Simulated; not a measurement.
Results of a calculation; reference values are marked as such.
Species: Ac IV. Configuration: [Rn]. Code: a radial shooting solver on a logarithmic mesh with Libxc functionals. Model: Dirac Kohn-Sham, BP86, spin-unpolarised, spherical densities, finite nucleus; Fermi nuclear charge, rms radius 5.6697 fm.

Spin-orbit splittings of the eigenvalues, e(l+1/2) - e(l-1/2), with zeta = 2 splitting/(2l+1) and mean radii in bohr:

| shell | occ. | splitting (eV) | zeta (eV) | <r> j=l-1/2 | <r> j=l+1/2 |
|---|---|---|---|---|---|
| 2p | 6 | 3251 | 2167 | 0.04832 | 0.05814 |
| 3p | 6 | 742.2 | 494.8 | 0.1455 | 0.1632 |
| 3d | 10 | 153.1 | 61.25 | 0.1410 | 0.1463 |
| 4p | 6 | 190.1 | 126.7 | 0.3365 | 0.3723 |
| 4d | 10 | 35.24 | 14.10 | 0.3710 | 0.3819 |
| 4f | 14 | 8.877 | 2.536 | 0.3761 | 0.3816 |
| 5p | 6 | 42.68 | 28.45 | 0.7477 | 0.8278 |
| 5d | 10 | 6.183 | 2.473 | 0.9443 | 0.9738 |
| 5f | 0 | 0.5209 | 0.1488 | 1.676 | 1.713 |
| 6p | 6 | 7.049 | 4.699 | 1.777 | 1.982 |
| 6d | 0 | 0.6856 | 0.2742 | 2.664 | 2.741 |

The run behind this took 0.21 s on one thread (processor not recorded).
